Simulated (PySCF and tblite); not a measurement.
Results of a calculation; reference values are marked as such.
System: C4H11NSi, numbered as in [SiH3:1][CH2:2][C@@H:3]1[CH2:4][CH2:5][NH:6]1.

Geometries: GFN2-xTB; energies: PBE0/pcSseg-1 + D3(BJ), IEF-PCM tetrahydrofuran; zero-point and thermal terms from GFN2-xTB harmonic modes (soft modes blended into free rotors). Rates follow Eyring's equation with the number of equivalent paths and no tunnelling. Programs: tblite and PySCF.

Task: How high is the barrier to the pyramidal inversion at N6, through which structure does it pass, and what rate follows at 298 K?

Result: The electronic barrier is 5.7 kcal/mol and ΔG‡(298 K) 4.7 kcal/mol, over a C1 saddle with an imaginary mode of 611i cm⁻¹ (GFN2-xTB). With 1 equivalent path, k is 2.4×10⁹ s⁻¹, a mean lifetime of the start of 410 ps against this motion. The end lies 1.1 kcal/mol below the start in free energy.

The calculation behind this (17 atoms in its input) needed 82 s of wall time on one thread of Arm Neoverse V1, with a peak memory of 0.88 GiB. The host was shared with other jobs.
